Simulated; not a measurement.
Species: the rubidium ion Rb3+. Configuration: [Ar] 3d10 4s2 4p4 (the NIST ground configuration).

All-electron calculation, scalar-relativistic Kohn-Sham, PBE, spin-unpolarised, spherical densities, finite nucleus; Fermi nuclear charge, rms radius 4.2036 fm. Program: a radial shooting solver on a logarithmic mesh with Libxc functionals.

Energy parts (eV):
part                       energy
total                  -81049.819
kinetic                 83010.077
electron-nucleus      -194151.877
Hartree                 32802.470
exchange-correlation    -2710.489

Orbitals (lengths in bohr, moments of r in powers of bohr; r(max) is where P^2 peaks):
| orbital | occ. | eigenvalue (eV) | r(max) | <r^2> | <r^4> | <1/r> |
|---|---|---|---|---|---|---|
| 1s | 2 | -15069.99 | 0.02629 | 0.002187 | 0.00001234 | 37.88 |
| 2s | 2 | -2044.217 | 0.1496 | 0.03728 | 0.002400 | 8.433 |
| 2p | 6 | -1816.319 | 0.1196 | 0.02942 | 0.001731 | 8.240 |
| 3s | 2 | -333.5772 | 0.4508 | 0.2990 | 0.1408 | 2.809 |
| 3p | 6 | -260.4444 | 0.4463 | 0.3139 | 0.1645 | 2.656 |
| 3d | 10 | -139.4846 | 0.3929 | 0.3356 | 0.2327 | 2.394 |
| 4s | 2 | -64.0394 | 1.237 | 2.190 | 7.240 | 0.9622 |
| 4p | 4 | -46.7451 | 1.371 | 2.819 | 12.39 | 0.8398 |

The highest occupied level is 4p at -46.745 eV. For comparison, the ionisation energy in NIST's Atomic Spectra Database is 52.2 eV (semi-empirical). In exact Kohn-Sham theory the highest level is minus the ionisation energy, but local and semilocal functionals leave it too shallow, through self-interaction and a potential that decays too fast; potentials with the right tail come closer. The density falls to 0.001 e/bohr^3 at r = 3.21 bohr. The electron density at the nucleus is 5.581e+04 e/bohr^3 (large components only). Summed over all electrons, <r^2> = 21.75 bohr^2, which gives a Langevin (diamagnetic) susceptibility term of -17.2 x 10^-6 cm^3/mol.

Beside tabulated values, note that spin-unpolarised runs miss the spin-polarisation part of the exchange energy of open shells.

Cost: the run behind this needed 0.06 s on one thread (processor not recorded).
